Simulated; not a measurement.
Calculated with a radial shooting solver on a logarithmic mesh with Libxc functionals: scalar-relativistic Kohn-Sham, LDA (Slater exchange, Perdew-Wang correlation), spin-polarised, spherical densities, finite nucleus; open shells are filled with parallel spins first; Fermi nuclear charge, rms radius of each element as measured or else 0.836 A^(1/3) + 0.57 fm. Response by self-consistent Sternheimer equations with the Hartree and adiabatic LDA kernel, the relativistic mass of each level held fixed and spin-orbit coupling left out. Estimate the static dipole polarisabilities of F6+ ([He] 2s1) and O5+ ([He] 2s1) and the C6 coefficients of the three pairs.

Answer. alpha = 0.5909 and 0.9282 bohr^3; C6 = 0.1566 (F6+-F6+), 0.2273 (F6+-O5+), 0.3316 (O5+-O5+) hartree bohr^6.

Timing: of two timed runs behind this, the shorter took 0.11 s of wall time and the longer 0.12 s, on one thread (processor not recorded).
